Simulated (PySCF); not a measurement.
# From computed data to an observable: oscillator strength and radiative lifetime

Al2(mu-NH2)2(H)4 (Al2H8N2), SMILES [AlH2][NH2].[AlH2][NH2] (of the two monomers; the molecule is their bridged dimer), neutral, multiplicity 1.

Geometry: PBE0-D3(BJ)/def2-SVP. The isomer is the one that the SMILES or the coordinates give; other isomers of the formula were not compared.

TDDFT-CAM-B3LYP/def2-SVPD in PySCF puts the first singlet state with f over 0.02 at 7.23 eV (vertical), with the transition dipole (-0.922, 0.000, 0.000) in atomic units.

Question: Find the oscillator strength, the wavelength and the radiative lifetime that this transition would have in vacuum if emission retraced absorption.

Answer: 
|μ|² = 0.8501 au, so |μ| = 2.34 D. ΔE = 7.23/27.211 = 0.2657 hartree. f = (2/3) ΔE |μ|² = 0.151 (the program prints 0.150).
λ = 1239.84/7.23 = 171 nm; ν = 58314 cm⁻¹.
Einstein's coefficient A = 0.6670 ν² f s⁻¹ (ν in cm⁻¹) = 3.4e8 s⁻¹, so τ = 1/A = 2.9 ns. This state is S5; the lower singlets have f = 0.000, 0.000, 0.000, 0.000. The figure is the radiative limit of this one transition; relaxation, internal conversion, crossing to triplets and a medium change what is measured.
